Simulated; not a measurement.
Reactions of C2H9GeN (`C[N](C)[GeH3]`).

Calculated with an electronic-structure code (gas phase, PBE0-D4/def2-TZVP geometries, no zero-point term in ΔE). CBS: MP2 limit from def2 TZ/QZ plus the TZ coupled-cluster correction, frozen cores. This one scheme is used for every species, atoms too. Functionals use def2-TZVPP. Open shells (•) are unrestricted, without spin–orbit coupling. Spin–orbit coupling would lower the free atoms: a little for C; clearly for Ge. def2 core potentials past Kr. For Ge, Nb, Se, W outer-core shells are correlated without core-valence functions, so the limit isn't a true one: a few kJ/mol of doubt a bond, and 10 to 20 or more in all where bonds break to atoms. Scalar relativity is left out up to krypton. One conformer a species, not always the lowest.

```csv
reaction,CCSD(T)/CBS(def2) (kcal/mol)
`C[N](C)[GeH3]` + `[GeH3][SeH]` → `[GeH3][Se][GeH3]` + `CNC`,-15.3
`C[N](C)[GeH3]` → 2 C• + Ge• + 9 H• + N•,?
`C[N](C)[GeH3]` + `NCS` → `SC[NH][GeH3]` + `CNC`,-2.9
`C[N](C)[GeH3]` + `[CH3][Nb](=[NH])([NH2])[F]` → `C[N]=[Nb]([CH3])([NH2])[F]` + `C[NH][GeH3]`,-3.6
`C[N](C)[GeH3]` + `O[SiH](F)S[SiH2]Cl` → `CO[SiH](F)S[SiH2]Cl` + `C[NH][GeH3]`,7.3
`C[N](C)[GeH3]` + `[SiH3]N[SiH3]` → `[SiH3][N]([SiH3])[GeH3]` + `CNC`,-3.7
`C[N](C)[GeH3]` → `CNC` + `[GeH2]`,?
`C[N](C)[GeH3]` + `[O]=[W]([OH])([F])=[S]` → `C[O][W](=[O])([F])=[S]` + `C[NH][GeH3]`,?
`C[N](C)[GeH3]` → `[CH3]`• + `C[N][GeH3]`•,90.0
`C[N](C)[GeH3]` + `O[SiH](O)O` → `CO[SiH](O)O` + `C[NH][GeH3]`,7.5
```

**Question.** Fill in the missing values. (Best estimate.)

**Answer.** The program gave: `C[N](C)[GeH3]` → 2 C• + Ge• + 9 H• + N•: +1054.5 kcal/mol; `C[N](C)[GeH3]` → `CNC` + `[GeH2]`: +40.5 kcal/mol; `C[N](C)[GeH3]` + `[O]=[W]([OH])([F])=[S]` → `C[O][W](=[O])([F])=[S]` + `C[NH][GeH3]`: +3.4 kcal/mol.

Largest T1 diagnostic: 0.023, for `[O]=[W]([OH])([F])=[S]`.

Wall times of runs on species here (3 to 14 atoms): PBE0-D4/def2-TZVPP single point (20 runs), 0.35 to 20 s each on 2 to 4 threads, plus one NVIDIA H100 GPU for 3 of the runs; PBE0-D4/def2-TZVP vibrational analysis (17 runs), 3 s to 4 min each on 2 to 4 threads, plus one NVIDIA H100 GPU for one of the runs. They ran on various AMD EPYC and Arm Neoverse processors (where recorded). Some hosts and some GPUs were shared, so the times are rough. The program was a development build.
